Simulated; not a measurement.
Consider the redistribution: `[NH2][Al]([NH2])[SiH2][SiH3]` + `CO[SiH2]S` → `[SiH3][SiH2]O[SiH2]S` + `[CH3][Al]([NH2])[NH2]`.

Isolated molecules relaxed with PBE0-D4/def2-TZVP; ΔE leaves out vibrations. CCSD(T)/CBS is the MP2 limit (def2-TZVPP, def2-QZVPP) plus CCSD(T) − MP2 in def2-TZVPP, frozen cores. This one scheme is used for every species. DFT in def2-TZVPP. Each species was taken in one conformer, which may not be the lowest.

`[NH2][Al]([NH2])[SiH2][SiH3]`:

```xyz
14

N    -1.212   -0.538    2.574
Al   -0.328    0.191    1.227
N    -0.264    1.950    1.042
Si    0.795   -1.177   -0.455
Si    0.537   -0.192   -2.559
H    -1.278   -1.532    2.722
H    -1.711   -0.047    3.298
H    -0.673    2.634    1.658
H     0.209    2.410    0.282
H     0.261   -2.569   -0.517
H     2.261   -1.287   -0.189
H     1.263   -0.916   -3.639
H    -0.906   -0.136   -2.925
H     1.048    1.207   -2.519
```

`CO[SiH2]S`:

```xyz
10

C     0.181   -1.338    0.996
O     0.404    0.004    0.621
Si    0.024    0.579   -0.865
S     0.238    2.688   -0.896
H     0.351   -1.423    2.070
H    -0.846   -1.653    0.780
H     0.870   -2.015    0.480
H    -1.368    0.169   -1.193
H     0.958    0.081   -1.908
H    -0.812    2.908   -0.087
```

`[SiH3][SiH2]O[SiH2]S`:

Cartesian coordinates in Å:
```
Si -0.265 2.219 -0.150
Si -0.328 0.400 1.330
O -0.675 -1.011 0.549
Si -0.220 -1.827 -0.789
S 1.863 -1.630 -1.198
H -1.585 2.399 -0.813
H 0.061 3.457 0.610
H 0.769 2.010 -1.199
H 0.979 0.272 2.032
H -1.388 0.602 2.352
H -0.583 -3.245 -0.577
H -0.876 -1.261 -1.991
H 2.248 -2.387 -0.156
```

`[CH3][Al]([NH2])[NH2]`:

```xyz
11

C     1.420    0.419    0.895
Al   -0.182   -0.057   -0.109
N    -1.378    1.179   -0.542
N    -0.474   -1.730   -0.619
H     1.942   -0.463    1.276
H     1.184    1.058    1.751
H     2.129    0.972    0.271
H    -2.223    1.027   -1.067
H    -1.299    2.150   -0.293
H     0.147   -2.496   -0.417
H    -1.266   -2.060   -1.146
```

CCSD(T)/CBS gives -43.9 kcal/mol.

Question: Another level gave -42.1 kcal/mol. Which?
A. r2SCAN/def2-TZVPP
B. PBE0/def2-TZVPP
C. PBE-D4/def2-TZVPP
D. B2PLYP/def2-TZVPP

Answer: A. r2SCAN -42.1, B2PLYP -43.5, PBE-D4 -37.6, PBE0 -38.6 kcal/mol.

Largest T1 diagnostic among the species: 0.012.

The D4 term adds −1.4 kcal/mol with B3LYP and −0.8 kcal/mol with PBE0; it sums over pairs of atoms, weighted by their polarisabilities, and B3LYP, whose exchange is more repulsive, gets the larger term. From PBE to PBE0 (25 % exact exchange), in def2-TZVPP and without D4, ΔE moves by −1.9 kcal/mol.

B3LYP here is the variant with VWN-RPA as its local correlation; programs differ in this.

CCSD(T)/CBS has its own doubt, a few kJ/mol and more with outer-core shells, so smaller differences from it don't rank the levels.

Wall-clock times of runs on species here (10 to 14 atoms): PBE-D4/def2-TZVPP single point (4 runs), 1.9 to 4 s each on 2 to 4 threads; PBE0-D4/def2-TZVPP single point (4 runs), 1.9 to 6 s each on 2 to 4 threads; CCSD(T)/def2-QZVPP single point, 14 s on one NVIDIA H100 GPU, with 2 threads; PBE0-D4/def2-TZVP relaxation (4 runs), 9 to 73 s each on 2 to 4 threads, plus one NVIDIA H100 GPU for one of the runs; PBE0-D4/def2-TZVP vibrational analysis (3 runs), 42 s to 2.7 min each on 2 to 4 threads, plus one NVIDIA H100 GPU for one of the runs; CCSD(T)/def2-TZVPP single point (4 runs), 2 s to 16 min each on 2 to 4 threads, plus one NVIDIA H100 GPU for one of the runs. They ran on various AMD EPYC, Arm Neoverse and Intel Xeon processors (where recorded). Some hosts and some GPUs were shared with other jobs. The program was a development build.
